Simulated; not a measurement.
`[CH2]1[AlH][CH2][SiH2]1` and `B1C[SiH2]C1` differ in one element.

PBE0-D4/def2-TZVP geometries, multiplicity 1.

```tsv
property	`[CH2]1[AlH][CH2][SiH2]1`
HOMO–LUMO gap (PBE0/def2-TZVPP) / eV	5.97
LUMO energy (ωB97M-V/def2-TZVPP) / eV	0.30
HOMO–LUMO gap (ωB97M-V/def2-TZVPP) / eV	9.68
HOMO energy (PBE/def2-TZVPP) / eV	-6.11
LUMO energy (PBE/def2-TZVPP) / eV	-2.07
zero-point energy (PBE0-D4/def2-TZVP) / kJ/mol	196.0
```

(1) Give the same properties after the change, and the shifts. (Best estimate.)

## Answers

(1) The calculation gave: 
```csv
property,`B1C[SiH2]C1`,shift
HOMO–LUMO gap (PBE0/def2-TZVPP) / eV,6.98,1.01
LUMO energy (ωB97M-V/def2-TZVPP) / eV,0.94,0.64
HOMO–LUMO gap (ωB97M-V/def2-TZVPP) / eV,11.10,1.42
HOMO energy (PBE/def2-TZVPP) / eV,-6.71,-0.60
LUMO energy (PBE/def2-TZVPP) / eV,-1.89,0.18
zero-point energy (PBE0-D4/def2-TZVP) / kJ/mol,216.4,20.4
```

With PBE0 the HOMO falls by 0.68 eV and the LUMO rises by 0.33 eV, so the gap widens by about 1.01 eV. PBE moves the HOMO by -0.60 eV and ωB97M-V by -0.77 eV.

Positive LUMOs are unbound, so they and the gaps depend on the basis.

Wall-clock times of runs on species here (11 atoms): PBE0-D4/def2-TZVPP single point (2 runs), 2.9 to 6 s each; PBE0-D4/def2-TZVP vibrational analysis (2 runs), 2.1 to 3.4 min each. They ran on 2 to 4 threads of Arm Neoverse V1 (where recorded). Some hosts were shared, so the times are rough. The program was a development build.
